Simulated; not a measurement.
The numbers below are computed, except where a source is named.
All-electron atom: the californium ion Cf4+ in [Rn] 5f8. Level of theory: scalar-relativistic Kohn-Sham, LDA (Slater exchange, Perdew-Wang correlation), spin-polarised, spherical densities, finite nucleus; open shells are filled with parallel spins first (spin-orbit coupling, left out, can overturn this in heavy ions); Fermi nuclear charge, rms radius 5.84 fm (estimated from 0.836 A^(1/3) + 0.57 fm) (a radial shooting solver on a logarithmic mesh with Libxc functionals).

Unscreened Slater integrals over Kohn-Sham orbitals (hartree). They are taken over the spin-up orbitals.

F0(5f,5f): 0.84483
F2(5f,5f): 0.42406
F4(5f,5f): 0.27830
F6(5f,5f): 0.20483
F0(5f,6p): 0.66216
F2(5f,6p): 0.29145
G2(5f,6p): 0.18127
G4(5f,6p): 0.13642
F0(5f,6s): 0.75864
G3(5f,6s): 0.23288
F0(6p,6p): 0.58287
F2(6p,6p): 0.32054
F0(6p,6s): 0.63403
G1(6p,6s): 0.39328
F0(6s,6s): 0.70977

Derived for the open shells (J is the average intra-shell exchange parameter used in DFT+U). 5f: F4/F2 = 0.656, F6/F2 = 0.483, J = (286 F2 + 195 F4 + 250 F6)/6435 = 0.03524 hartree.

Timing: the calculation behind this took 0.42 s on one thread (processor not recorded).
